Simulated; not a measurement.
Program: an electronic-structure code.

Input file:

```yaml
accuracy: low
crystal:
  lattice:
    - [7.67918, 0.0, 0.0]
    - [3.83959, 6.650365, 0.0]
    - [0.0, 0.0, 19.418765]
  atoms:
    - { symbol: H, position: [0.1666667, 0.1666667, 0.0514966] }
    - { symbol: H, position: [0.6666667, 0.1666667, 0.0514966] }
    - { symbol: H, position: [0.1666667, 0.6666667, 0.0514966] }
    - { symbol: H, position: [0.6666667, 0.6666667, 0.0514966] }
    - { symbol: Si, position: [0.1666667, 0.1666667, 0.1287415] }
    - { symbol: Si, position: [0.6666667, 0.1666667, 0.1287415] }
    - { symbol: Si, position: [0.1666667, 0.6666667, 0.1287415] }
    - { symbol: Si, position: [0.6666667, 0.6666667, 0.1287415] }
    - { symbol: Si, position: [-0.1666667, 0.3333333, 0.1691021] }
    - { symbol: Si, position: [0.3333333, 0.3333333, 0.1691021] }
    - { symbol: Si, position: [-0.1666667, 0.8333333, 0.1691021] }
    - { symbol: Si, position: [0.3333333, 0.8333333, 0.1691021] }
    - { symbol: Si, position: [-0.1666667, 0.3333333, 0.2901838] }
    - { symbol: Si, position: [0.3333333, 0.3333333, 0.2901838] }
    - { symbol: Si, position: [-0.1666667, 0.8333333, 0.2901838] }
    - { symbol: Si, position: [0.3333333, 0.8333333, 0.2901838] }
    - { symbol: Si, position: [0.0, 0.0, 0.3305444] }
    - { symbol: Si, position: [0.5, 0.0, 0.3305444] }
    - { symbol: Si, position: [0.0, 0.5, 0.3305444] }
    - { symbol: Si, position: [0.5, 0.5, 0.3305444] }
    - { symbol: F, position: [0.9062277, 0.6799292, 0.5729338] }
    - { symbol: H, position: [0.7794166, 0.7295056, 0.5935325] }
basis:
  ecutwfc: 420.0
kpoints:
  mp_grid: { grid: [2, 2, 1] }
hamiltonian:
  xc: lda
  pseudopotentials: { kind: paw, paw: { folder: soft_1 } }
scf:
  occupations: { method: fermi_dirac, width: 0.02 }
  lower_state_search: "off"
  max_iter: 75
md:
  timestep: 0.5
  n_steps: 25
  ensemble: nvt_langevin
  initial_velocities: zero
  seed: 184558
  initial_site_velocities:
    - { site: 20, velocity: [0.0, 0.0, -0.009821] }
    - { site: 21, velocity: [0.0, 0.0, -0.009821] }
  constraints: [{ sites: [0, 1, 2, 3, 4, 5, 6, 7] }]
  temperature_schedule: [{ n_steps: 500, end_temperature: 100.0 }]
```

Run as:

```bash
$ dft run input.yaml --threads 1 --pin off --max-ram 3072MiB --backend cpu --events-out ev --progress --plain --runs-dir out
```

Q: Does this input run?

A: The program refused the input.

```
Error: 2 input errors — fix all and re-run
  1. invalid value for `md.temperature`: is required — the nvt_* ensembles, npt_langevin and the maxwell_boltzmann velocity draw need a target temperature in K
  2. invalid value for `md.initial_site_velocities`: a typed velocity only applies to ensemble: nve — a thermostat acts on every atom and takes it away within about 1/md.friction (nvt_langevin, npt_langevin) or a few md.nose_hoover.tau (nvt_nose_hoover); run nve, or drop the list
```

Time and hardware: the LDA dynamics run behind this (22 atoms in its input) lasted 0.03 s of wall time on one thread of Arm Neoverse V2. The host was shared, so the time is rough. The program was a development build.
